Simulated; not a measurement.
The structure below was handed to an optimiser as a first guess. Digermane (intended: SMILES [GeH3][GeH3]), flat 2D drawing taken as the geometry.

```xyz
8

Ge    -1.1816     0.0000     0.0000
Ge     1.1816     0.0000     0.0000
H     -2.6796     0.0000     0.0000
H     -1.1816     1.4981     0.0000
H     -1.1816    -1.4980     0.0000
H      2.6796     0.0000     0.0000
H      1.1816    -1.4981     0.0000
H      1.1816     1.4980     0.0000
```
Charge 0, spin multiplicity 1.

**Question.** Does this structure survive relaxation with PBE/def2-TZVP, restricted, and what comes out?

**Answer.** After 7 energy evaluations the energy has fallen by 47.2 kcal/mol and it ends as a complex of GeH3 + GeH3 (closest contact H5···H7 2.1 Å). Against the intended bonding: No longer counted as bonds: Ge1–Ge2 (2.36 → 3.50 Å). The end point (D2h): saddle of order 4, 693i, 610i, 312i, 213i cm⁻¹. The lowest imaginary mode moves mainly H8, H5, H4, H7. The symmetry of the start probably held the run here.
Pushed off the saddle, the structure relaxes by a further 87.6 kcal/mol and now the intended bonds are there. Newly counted as bonds: Ge1–Ge2 (3.50 → 2.43 Å). The end point (D3d): minimum.

Final geometry:
```xyz
8

Ge    -1.2174     0.0053     0.1189
Ge     1.2174    -0.0053     0.1189
H     -1.7613    -0.7088    -1.1417
H     -1.7522     1.4575     0.1286
H     -1.7619    -0.7256     1.3695
H      1.7613     0.7088    -1.1417
H      1.7522    -1.4575     0.1286
H      1.7619     0.7256     1.3695
```

Bonds are judged by distance (1.2 times the sum of covalent radii, 1.32 for bridging hydrogen, 1.5 where pieces are held stiffly; atoms across a flat four-ring of two O, N, S or halogen bridges, and doubly bridged s-block atoms, are not joined).
